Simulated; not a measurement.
Reaction (substitution at a C–O bond): `C[O][Mo]([OH])([F])([F])([F])[Cl]` + `[CH3][Al]([NH2])[Cl]` → `C[NH][Al]([CH3])[Cl]` + `[OH][Mo]([OH])([F])([F])([F])[Cl]`

Computed with an electronic-structure code on PBE0-D4/def2-TZVP structures; ΔE is electronic, products minus reactants. CBS: MP2 limit from def2 TZ/QZ plus the TZ coupled-cluster correction, frozen cores. Functionals use def2-TZVPP. B3LYP here is the variant with VWN-RPA as its local correlation; programs differ in this. Elements past krypton have def2 core potentials. For Mo outer-core shells are correlated without core-valence functions, which leaves a few kJ/mol of doubt a bond. Each species was taken in one conformer, which may not be the lowest.

`C[O][Mo]([OH])([F])([F])([F])[Cl]`:

Cartesian coordinates in Å:
```
C 0.130 -0.099 1.984
O -0.128 -0.645 0.728
Mo -0.041 -0.340 -1.038
O -0.851 1.306 -0.667
F 0.088 0.378 -2.741
F 0.710 -1.909 -1.655
F -1.644 -1.170 -1.425
Cl 2.119 0.417 -0.679
H -0.459 0.816 2.095
H 1.198 0.139 2.036
H -0.141 -0.827 2.750
H -0.982 1.935 -1.386
```

`[CH3][Al]([NH2])[Cl]`:

Z-matrix (Å, degrees):
```
C
Al 1 1.937
H 1 1.094 2 110.8
H 1 1.093 2 112.1 3 -120.8
H 1 1.094 2 110.8 3 118.4
N 2 1.760 1 123.8 3 120.3
Cl 2 2.107 1 120.5 3 -59.7
H 6 1.007 2 124.5 1 -180.0
H 6 1.007 2 124.9 1 0.0
```

`C[NH][Al]([CH3])[Cl]`:

```xyz
12

C     0.930   -0.300    1.635
N     0.877    0.716    0.606
Al   -0.102    0.757   -0.859
C    -1.352   -0.630   -1.376
Cl    0.169    2.463   -2.067
H     0.639    0.088    2.618
H     0.240   -1.113    1.396
H     1.928   -0.743    1.733
H     1.504    1.484    0.796
H    -2.361   -0.221   -1.481
H    -1.393   -1.448   -0.653
H    -1.079   -1.052   -2.348
```

`[OH][Mo]([OH])([F])([F])([F])[Cl]`:

Cartesian coordinates in Å:
```
O 0.380 0.983 -1.291
Mo -0.223 -0.126 0.063
O 0.639 0.800 1.387
F 1.297 -1.189 0.072
F -1.721 0.908 0.282
F -0.794 -1.147 -1.389
Cl -1.280 -1.698 1.340
H 0.180 0.794 -2.216
H 1.522 0.674 1.751
```

```json
{"level": "ωB97M-V", "ΔE (kJ/mol)": "33.0"}
{"level": "r2SCAN", "ΔE (kJ/mol)": "35.4"}
{"level": "PBE0", "ΔE (kJ/mol)": "31.2"}
{"level": "B3LYP", "ΔE (kJ/mol)": "34.3"}
{"level": "SCS-MP2/def2-TZVPP", "ΔE (kJ/mol)": "46.9"}
{"level": "CCSD(T)/def2-TZVPP", "ΔE (kJ/mol)": "41.6"}
{"level": "SCS-MP2/def2-QZVPP", "ΔE (kJ/mol)": "46.5"}
{"level": "HF/CBS(def2)", "ΔE (kJ/mol)": "34.6"}
```

**Question.** What does CCSD(T)/CBS give? (Best estimate.)

**Answer.** Computed: +41.3 kJ/mol. The listed levels differ from it by -8.3, -5.9, -10.1, -7.0, 5.6, 0.3, 5.2, -6.7 kJ/mol.

Largest T1 diagnostic among the species: 0.025, so the coupled-cluster value is less sure than usual.

In def2-TZVPP, CCSD(T) changes the Hartree–Fock value by +6.9 kJ/mol (the triples alone add +3.0 kJ/mol) and MP2 changes it by +15.2 kJ/mol.

CCSD(T)/CBS has its own doubt, a few kJ/mol and more with outer-core shells, so smaller differences from it don't rank the levels.

Wall-clock times of runs on species here (9 to 12 atoms): PBE0-D4/def2-TZVPP single point (4 runs), 3.6 to 11 s each on 2 to 4 threads, plus one NVIDIA H100 GPU for 2 of the runs; B97M-V/def2-TZVPP single point (3 runs), 4.6 to 12 s each on 2 to 4 threads, plus one NVIDIA H100 GPU for one of the runs; wB97M-V/def2-TZVPP single point (4 runs), 10 to 19 s each on 2 to 4 threads, plus one NVIDIA H100 GPU for 2 of the runs; CCSD(T)/def2-TZVPP single point (4 runs), 34 s to 3.9 min each on 2 to 4 threads, plus one NVIDIA H100 GPU for 2 of the runs; PBE0-D4/def2-TZVP relaxation (4 runs), 50 s to 4.3 min each on 2 to 4 threads, plus one NVIDIA H100 GPU for 2 of the runs; PBE0-D4/def2-TZVP vibrational analysis (3 runs), 1.7 to 3.3 min each on 2 to 4 threads, plus one NVIDIA H100 GPU for one of the runs. They ran on AMD EPYC 7R13 or Arm Neoverse V1 (where recorded). Some hosts and some GPUs were shared, so the times are rough. The program was a development build.
